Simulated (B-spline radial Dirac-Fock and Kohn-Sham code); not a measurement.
Core-level shifts of uranium with charge state

Method: Dirac-Fock (average of configuration) total-energy differences with a finite nucleus, the Breit interaction including its frequency dependence, and self-energy and vacuum-polarisation corrections. Computed with a radial finite-basis atomic code. Each ion is free and in its tabulated ground configuration. The model has no electron correlation.

Reference: U²⁴⁺, [Xe] 4f14, with 3p1/2 5788.8 eV, 3d3/2 4329.8 eV, 3d5/2 4153.3 eV, 4f5/2 968.8 eV, 4f7/2 957.8 eV. Shifts from it, in eV (a dash: the subshell is empty, belongs to an open shell averaged over j, or its hole state is left out as unreliable):

```tsv
ion	configuration	3p1/2	3d3/2	3d5/2	4f5/2	4f7/2
U²⁵⁺	[Kr] 4d10 4f14 5s2 5p5	+41.9	+42.1	+42.0	+39.5	+39.4
U²⁶⁺	[Kr] 4d10 4f14 5s2 5p4	+84.3	+84.8	+84.6	+79.4	+79.3
U²⁷⁺	[Kr] 4d10 4f14 5s2 5p3	+126.9	+128.0	+127.8	+119.8	+119.7
U²⁸⁺	[Kr] 4d10 4f14 5s2 5p2	+170.9	+171.9	+171.5	+160.7	+160.6
U²⁹⁺	[Kr] 4d10 4f14 5s2 5p1	+215.1	+216.3	+215.8	+202.1	+201.9
U³⁰⁺	[Kr] 4d10 4f14 5s2	+259.8	+261.2	+260.7	+243.9	+243.6
U³¹⁺	[Kr] 4d10 4f14 5s1	+307.4	+309.0	+308.4	+288.3	+288.0
U³²⁺	[Kr] 4d10 4f14	+355.6	+357.4	+356.7	+333.2	+332.8
U³³⁺	[Kr] 4d10 4f13	+429.6	+431.1	+430.3	–	–
```
